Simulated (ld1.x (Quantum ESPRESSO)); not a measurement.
## PBEsol RRKJ dataset for krypton, scalar-relativistic all-electron reference.

| Property | Result |
| --- | --- |
| Element | krypton (Kr) |
| Generator | ld1.x (Quantum ESPRESSO) 7.5 |
| Type | norm-conserving RRKJ (Kleinman–Bylander form) |
| Functional | PBEsol |
| Relativity | scalar-relativistic |
| Frozen core | [Ne] |
| Valence charge | 26 |
| Reference configuration | 3s2 3p6 3d10 4s2 4p4 (charge +2) |
| Partial waves | 3p (bound): rc 0.75 bohr; 3d (bound): rc 1.00 bohr; 3s (bound): rc 0.80 bohr |
| Local potential | the s channel |
| Core correction | none |

Occupied shells without a wave of their own: 4p, 4s. They enter only through the test configuration that unscreens the potential.

**Question.** Does the generator finish with these settings?

**Answer.** Yes, a potential is produced.

**Question.** Estimate the cutoffs (Ry, on a coarse ladder) from which the occupation-weighted sum of valence levels, in a spherical-Bessel basis at the reference potential, stays within 10 and 1 mRy of its value at 400 Ry.

**Answer.** 300 Ry and over 300 Ry.

**Question.** What does a ghost test show?

**Answer.** No extra level below or beside the all-electron valence levels (p, d, s, f tested).

**Question.** Tests: 3s2 3p6 3d10 4s2 4p6; 3s2 3p6 3d10 4s2 4p5; 3s2 3p6 3d10 4s2 4p3; 3s2 3p6 3d10 4s2 4p5.5; 3s1 3p6 3d10 4s2 4p6; 3s2 3p6 3d9 4s2 4p6; 3s2 3p6 3d10 4s1 4p6. Which has the largest error in its energy relative to the reference configuration, and how large is it?

**Answer.** 3s2 3p6 3d9 4s2 4p6, with +2632 meV (all-electron minus pseudo) on +54.41 eV.

Time and hardware: the run behind this needed 2.2 s of wall time on one thread (processor not recorded).
